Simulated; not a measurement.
Consider the cleavage of the Si–B bond: `CB[SiH](C)N` + NH₃ → `C[SiH](N)N` + `BC`.

Calculated with an electronic-structure code (gas phase, PBE0-D4/def2-TZVP geometries, no zero-point term in ΔE). CCSD(T)/CBS adds triple-zeta CCSD(T) − MP2 to the extrapolated MP2 energy (def2 sets, frozen cores). This one scheme is used for every species. DFT in def2-TZVPP. Each species was taken in one conformer, which may not be the lowest.

`CB[SiH](C)N`:

```xyz
15

C     1.160   -2.025    0.382
B     0.763   -0.644    0.973
Si   -0.655    0.543    0.168
C    -0.627    0.616   -1.704
N    -0.466    2.149    0.783
H     0.888   -2.205   -0.660
H     2.209   -2.289    0.542
H     0.590   -2.751    0.988
H     1.272   -0.326    2.017
H    -1.970   -0.101    0.535
H    -1.423    1.262   -2.084
H    -0.780   -0.379   -2.130
H     0.326    1.006   -2.069
H    -0.177    2.267    1.740
H    -1.110    2.877    0.517
```

NH₃:

```xyz
4

N     0.227    0.150    0.073
H     0.340   -0.287   -0.834
H     0.036   -0.590    0.737
H    -0.603    0.727    0.023
```

`C[SiH](N)N`:

Cartesian coordinates in Å:
```
C -0.069 0.070 -1.577
Si 0.143 -0.378 0.224
N -1.266 -0.399 1.200
N 1.183 0.818 0.884
H -0.494 1.071 -1.687
H -0.738 -0.640 -2.070
H 0.887 0.047 -2.109
H 0.629 -1.790 0.294
H -1.824 0.427 1.342
H -1.800 -1.243 1.316
H 1.910 1.232 0.324
H 1.441 0.785 1.857
```

`BC`:

Cartesian coordinates in Å:
```
B -0.849 -0.173 -0.147
C 0.658 0.130 0.033
H -1.649 0.715 -0.243
H -1.258 -1.300 -0.127
H 0.992 1.086 -0.372
H 0.772 0.213 1.130
H 1.333 -0.671 -0.273
```

```csv
level,ΔE (kJ/mol)
revPBE-D4,-72.2
BHLYP-D4,-95.8
r2SCANh,-88.9
SCS-MP2/def2-QZVPP,-97.0
```

Question: What does CCSD(T)/CBS give? (An estimate is asked.)

Answer: Computed: -88.5 kJ/mol. The listed levels differ from it by 16.3, -7.3, -0.4, -8.5 kJ/mol.

Largest T1 diagnostic among the species: 0.010.

From PBE to PBE0 (25 % exact exchange), in def2-TZVPP and without D4, ΔE moves by −6.9 kJ/mol. Leaving LDA and LC-ωPBE aside and taking each functional with its dispersion term where it has one, the values, not all of them listed here, spread over 23.9 kJ/mol, from BHLYP-D4 to PBE-D4. LDA lies −5.6 kJ/mol from PBE without D4.

CCSD(T)/CBS has its own doubt, a few kJ/mol and more with outer-core shells, so smaller differences from it don't rank the levels.

Wall times of runs on species here (4 to 15 atoms): revPBE-D4/def2-TZVPP single point (4 runs), 0.56 to 4.5 s each on 2 to 4 threads; PBE0-D4/def2-TZVPP single point (4 runs), 0.46 to 4.4 s each on 2 to 4 threads; BHLYP-D4/def2-TZVPP single point (4 runs), 0.97 to 4.5 s each on 2 to 4 threads; CCSD(T)/def2-QZVPP single point (2 runs), 6.5 to 10 s each on 2 threads, plus one NVIDIA H100 GPU for one of the runs; MP2/def2-QZVPP single point (2 runs), 18 to 40 s each on 4 threads; PBE0-D4/def2-TZVP vibrational analysis (4 runs), 7.5 s to 4.3 min each on 2 to 4 threads. They ran on AMD EPYC 7R13 or Arm Neoverse V2 (where recorded). Some hosts and some GPUs were shared with other jobs. The program was a development build.
